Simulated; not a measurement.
Task: Successive ionisation energies (eV) of one element, from differences of total energies of ions in their ground configurations, starting at charge 22: 594.39, 624.98, 664.38, 696.39, 728.67, 761.16, 793.81, 979.30, 1014.7, 1049.8, 1094.1, 1130.5, 1166.6, 1363.2, 1406.3, 1671.3, 1741.3, 1812.3, 1884.3, 1957.2, 2031.0, 2105.7. All-electron calculation, scalar-relativistic Kohn-Sham, PBEsol, spin-polarised, spherical densities, finite nucleus; open shells are filled with parallel spins first (spin-orbit coupling, left out, can overturn this in heavy ions); Fermi nuclear charge, rms radius 5.82 fm (estimated from 0.836 A^(1/3) + 0.57 fm). Program: a radial shooting solver on a logarithmic mesh with Libxc functionals. Which element is it?

Result: Berkelium (Z = 97). The first species listed is Bk22+ in [Xe] 4f14 5d7, the last Bk43+ in [Kr] 4d10 4f8.

Run times: 23 timed runs behind this took 0.22 to 0.3 s of wall time each (median 0.27 s), on one thread (processor not recorded).
